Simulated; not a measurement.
Two isomers of C2H9BSi2: A = `CBC1[SiH2][SiH2]1`, B = `BC(=C)[SiH2][SiH3]`.

Program: an electronic-structure code. Geometries: PBE0-D4/def2-TZVP. ΔE: electronic, gas phase. CCSD(T)/CBS adds triple-zeta CCSD(T) − MP2 to the extrapolated MP2 energy (def2 sets, frozen cores). DFT in def2-TZVPP. B3LYP here is the variant with VWN-RPA as its local correlation; programs differ in this. One conformer a species, not always the lowest.

Problem. Which isomer does CCSD(T)/CBS put lower? Give the gap. (Best estimate.)

Solution. Computed: A, by 13.8 kcal/mol.

Problem. Give E(B) − E(A) in kcal/mol with PBE0-D4, r2SCAN-D4, HF/def2-TZVPP, B2PLYP, MP2/def2-TZVPP, PBE-D4, B3LYP. (Best estimate.)

Solution. The calculation gave: PBE0-D4 18.4, r2SCAN-D4 18.1, HF/def2-TZVPP 2.5, B2PLYP 12.1, MP2/def2-TZVPP 16.2, PBE-D4 17.9, B3LYP 10.7. None reverses the order clearly.

Largest T1 diagnostic: 0.013.

In def2-TZVPP, CCSD(T) changes the Hartree–Fock value by +10.4 kcal/mol (the triples alone add +0.8 kcal/mol) and MP2 changes it by +13.7 kcal/mol.

Wall-clock times of runs on species here (14 atoms): PBE-D4/def2-TZVPP single point (2 runs), 3.2 to 4.2 s each; CCSD(T)/def2-TZVPP single point (2 runs), 12 to 17 min each. They ran on 4 threads of Arm Neoverse V1 or Arm Neoverse V2. The hosts were shared with other jobs. The program was a development build.
